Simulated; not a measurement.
Program: an electronic-structure code.

Input file:

```yaml
accuracy: low
crystal:
  lattice:
    - [5.727565, 0.0, 0.0]
    - [0.0, 8.591347, 0.0]
    - [0.0, 0.0, 20.075]
  atoms:
    - { symbol: Al, position: [0.25, 0.1666667, 0.0498132] }
    - { symbol: Al, position: [0.75, 0.1666667, 0.0498132] }
    - { symbol: Al, position: [0.25, 0.5, 0.0498132] }
    - { symbol: Al, position: [0.75, 0.5, 0.0498132] }
    - { symbol: Al, position: [0.25, 0.8333333, 0.0498132] }
    - { symbol: Al, position: [0.75, 0.8333333, 0.0498132] }
    - { symbol: Al, position: [0.0, 0.0, 0.1506849] }
    - { symbol: Al, position: [0.5, 0.0, 0.1506849] }
    - { symbol: Al, position: [0.0, 0.3333333, 0.1506849] }
    - { symbol: Al, position: [0.5, 0.3333333, 0.1506849] }
    - { symbol: Al, position: [0.0, 0.6666667, 0.1506849] }
    - { symbol: Al, position: [0.5, 0.6666667, 0.1506849] }
    - { symbol: Al, position: [0.25, 0.1666667, 0.2515567] }
    - { symbol: Al, position: [0.75, 0.1666667, 0.2515567] }
    - { symbol: Al, position: [0.25, 0.5, 0.2515567] }
    - { symbol: Al, position: [0.75, 0.5, 0.2515567] }
    - { symbol: Al, position: [0.25, 0.8333333, 0.2515567] }
    - { symbol: Al, position: [0.75, 0.8333333, 0.2515567] }
    - { symbol: Al, position: [0.0, 0.0, 0.3524284] }
    - { symbol: Al, position: [0.5, 0.0, 0.3524284] }
    - { symbol: Al, position: [0.0, 0.3333333, 0.3524284] }
    - { symbol: Al, position: [0.5, 0.3333333, 0.3524284] }
    - { symbol: Al, position: [0.0, 0.6666667, 0.3524284] }
    - { symbol: Al, position: [0.5, 0.6666667, 0.3524284] }
    - { symbol: O, position: [0.2538558, 0.4999851, 0.4998463] }
    - { symbol: H, position: [0.2206097, 0.3930626, 0.5098089] }
    - { symbol: H, position: [0.416595, 0.5123533, 0.5098089] }
basis:
  ecutwfc: 420.0
kpoints:
  mp_grid: { grid: [2, 1, 1] }
hamiltonian:
  xc: pbe
scf:
  occupations: { method: fermi_dirac, width: 0.05 }
  lower_state_search: "off"
  max_iter: 57
md:
  timestep: 0.75
  n_steps: 25
  ensemble: nvt_langevin
  initial_velocities: zero
  seed: 315383
  initial_site_velocities:
    - { site: 24, velocity: [0.00708, 0.0, -0.019451] }
    - { site: 25, velocity: [0.00708, 0.0, -0.019451] }
    - { site: 26, velocity: [0.00708, 0.0, -0.019451] }
  constraints: [{ sites: [0, 1, 2, 3, 4, 5] }]
  pressure: 1.0
```

Run as:

```bash
$ dft run input.yaml --threads 1 --pin off --max-ram 3072MiB --backend cpu --events-out ev --progress --plain --runs-dir out
```

**Question.** Does this input run?

**Answer.** The program refused the input.

```
Error: 3 input errors — fix all and re-run
  1. invalid value for `md.temperature`: is required — the nvt_* ensembles, npt_langevin and the maxwell_boltzmann velocity draw need a target temperature in K
  2. invalid value for `md.pressure`: only applies to ensemble: npt_langevin — drop it or switch ensemble
  3. invalid value for `md.initial_site_velocities`: a typed velocity only applies to ensemble: nve — a thermostat acts on every atom and takes it away within about 1/md.friction (nvt_langevin, npt_langevin) or a few md.nose_hoover.tau (nvt_nose_hoover); run nve, or drop the list
```

Cost: the PBE dynamics run behind this (27 atoms in its input) lasted 0.02 s of wall time on one thread of Arm Neoverse V2. The host was shared with other jobs. The program was a development build.
